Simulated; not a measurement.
Reactions of CH8OSSi2 (`[SiH3]OC([SiH3])S`).

Gas-phase electronic energies from the program, PBE0-D4/def2-TZVP geometries. CCSD(T)/CBS is the MP2 limit (def2-TZVPP, def2-QZVPP) plus CCSD(T) − MP2 in def2-TZVPP, frozen cores. This one scheme is used for every species. For Br, Ga outer-core shells are correlated without core-valence functions, which leaves a few kJ/mol of doubt a bond. Scalar relativity is left out up to krypton. One conformer a species, not always the lowest.

Problem. Order these by ΔE at CCSD(T)/CBS, lowest first. (Estimate.)
A. `[SiH3]OC([SiH3])S` + `C=NBF` → `C=NB(F)[SiH3]` + `[SiH3]OCS`
B. `[SiH3]OC([SiH3])S` + `OC(F)(F)Cl` → `FC(F)([SiH3])Cl` + `OC(S)O[SiH3]`
C. `[SiH3]OC([SiH3])S` + `[OH][Al]([OH])[Br]` → `[OH][Al]([Br])[O][SiH3]` + `[SiH3]OCS`
D. `[SiH3]OC([SiH3])S` + `[OH][Al]([OH])[SH]` → `[OH][Al]([SH])[O][SiH3]` + `OC([SiH3])S`
E. `[SiH3]OC([SiH3])S` + HBr → `[SiH3]Br` + `[SiH3]OCS`
F. `[SiH3]OC([SiH3])S` + `[OH][Ga]([OH])[F]` → `[OH][Ga]([F])[O][SiH3]` + `OC([SiH3])S`

Solution. C (-111.8 kJ/mol), E (-96.3 kJ/mol), D (-9.9 kJ/mol), F (+2.8 kJ/mol), A (+11.9 kJ/mol), B (+33.3 kJ/mol).

Largest T1 diagnostic: 0.015, for `C=NB(F)[SiH3]`.

Wall times of runs on species here (2 to 13 atoms): PBE0-D4/def2-TZVPP single point (16 runs), 0.5 to 6.5 s each; PBE0-D4/def2-TZVP vibrational analysis (12 runs), 3.5 s to 3.2 min each. They ran on 2 to 4 threads of various AMD EPYC, Arm Neoverse and Intel Xeon processors (where recorded). Some hosts were shared, so the times are rough. The program was a development build.
